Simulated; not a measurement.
Reactions of `C[Si](F)(P)Cl`.

Gas-phase electronic energies from the program, PBE0-D4/def2-TZVP geometries. CCSD(T)/CBS adds triple-zeta CCSD(T) − MP2 to the extrapolated MP2 energy (def2 sets, frozen cores). This one scheme is used for every species. DFT in def2-TZVPP. For Ga, Se outer-core shells are correlated without core-valence functions, which leaves a few kJ/mol of doubt a bond. Scalar relativity is left out up to krypton. Each species was taken in one conformer, which may not be the lowest.

```json
{"reaction": "`C[Si](F)(P)Cl` + `[OH][AlH2]` → `C[Si](F)(Cl)[O][AlH2]` + PH₃", "CCSD/CBS(def2) (eV)": "-1.34", "B2PLYP (eV)": "-1.33", "ωB97M-V (eV)": "-1.29", "PBE-D4 (eV)": "-1.04", "CCSD(T)/CBS(def2) (eV)": "-1.29"}
{"reaction": "`C[Si](F)(P)Cl` + `CC1CCCC1` → `C[Si](C)(P)Cl` + `FC1CCCC1`", "CCSD/CBS(def2) (eV)": "1.70", "B2PLYP (eV)": "1.66", "ωB97M-V (eV)": "1.61", "PBE-D4 (eV)": "1.52", "CCSD(T)/CBS(def2) (eV)": "1.69"}
{"reaction": "`C[Si](F)(P)Cl` + `[SeH][SiH2][SeH]` → `P[Se][SiH2][SeH]` + `C[SiH](F)Cl`", "CCSD/CBS(def2) (eV)": "0.02", "B2PLYP (eV)": "0.01", "ωB97M-V (eV)": "0.05", "PBE-D4 (eV)": "0.08", "CCSD(T)/CBS(def2) (eV)": "0.02"}
{"reaction": "`C[Si](F)(P)Cl` + CH₄ → `C[Si](C)(P)Cl` + H–F", "CCSD/CBS(def2) (eV)": "1.48", "B2PLYP (eV)": "1.58", "ωB97M-V (eV)": "1.51", "PBE-D4 (eV)": "1.42", "CCSD(T)/CBS(def2) (eV)": "1.45"}
{"reaction": "`C[Si](F)(P)Cl` + `C#C[SeH]` → `P[SeH]` + `C#C[Si](C)(F)Cl`", "CCSD/CBS(def2) (eV)": "-0.86", "B2PLYP (eV)": "-0.83", "ωB97M-V (eV)": "-0.81", "PBE-D4 (eV)": "-0.68", "CCSD(T)/CBS(def2) (eV)": "-0.83"}
{"reaction": "`C[Si](F)(P)Cl` + H₂Se → `C[Si](F)(Cl)[SeH]` + PH₃", "CCSD/CBS(def2) (eV)": "-0.48", "B2PLYP (eV)": "-0.46", "ωB97M-V (eV)": "-0.46", "PBE-D4 (eV)": "-0.40", "CCSD(T)/CBS(def2) (eV)": "-0.47"}
{"reaction": "`C[Si](F)(P)Cl` + `C=C[SiH2]CN` → `C=C[Si](C)(F)Cl` + `NC[SiH2]P`", "CCSD/CBS(def2) (eV)": "-0.16", "B2PLYP (eV)": "-0.14", "ωB97M-V (eV)": "-0.15", "PBE-D4 (eV)": "-0.11", "CCSD(T)/CBS(def2) (eV)": "-0.15"}
{"reaction": "`C[Si](F)(P)Cl` + `C[SiH2][GaH2]` → `C[Si](C)(F)Cl` + `P[SiH2][GaH2]`", "CCSD/CBS(def2) (eV)": "-0.22", "B2PLYP (eV)": "-0.21", "ωB97M-V (eV)": "-0.20", "PBE-D4 (eV)": "-0.19", "CCSD(T)/CBS(def2) (eV)": "-0.22"}
{"reaction": "`C[Si](F)(P)Cl` + `[SiH3]N([SiH3])[SiH2]Cl` → `C[SiH](F)P` + `[SiH3]N([SiH2]Cl)[SiH2]Cl`", "CCSD/CBS(def2) (eV)": "0.11", "B2PLYP (eV)": "0.15", "ωB97M-V (eV)": "0.12", "PBE-D4 (eV)": "0.15", "CCSD(T)/CBS(def2) (eV)": "0.11"}
{"reaction": "`C[Si](F)(P)Cl` + `O=C=N[SiH3]` → `O=C=NP` + `C[Si](F)([SiH3])Cl`", "CCSD/CBS(def2) (eV)": "1.32", "B2PLYP (eV)": "1.28", "ωB97M-V (eV)": "1.30", "PBE-D4 (eV)": "1.15", "CCSD(T)/CBS(def2) (eV)": "1.31"}
```

Largest T1 diagnostic: 0.017, for `O=C=NP`.

Wall times of runs on species here (2 to 18 atoms): PBE-D4/def2-TZVPP single point (29 runs), 0.2 to 16 s each on 2 to 4 threads, plus one NVIDIA H100 GPU for 3 of the runs; B97M-V/def2-TZVPP single point (25 runs), 0.45 to 33 s each on 2 to 4 threads, plus one NVIDIA H100 GPU for one of the runs; PBE0-D4/def2-TZVP relaxation (29 runs), 0.76 s to 4.5 min each on 2 to 4 threads, plus one NVIDIA H100 GPU for 3 of the runs; PBE0-D4/def2-TZVP vibrational analysis (24 runs), 1.2 s to 7.7 min each on 2 to 4 threads. They ran on various AMD EPYC, Arm Neoverse and Intel Xeon processors (where recorded). Some hosts and some GPUs were shared, so the times are rough. The program was a development build.
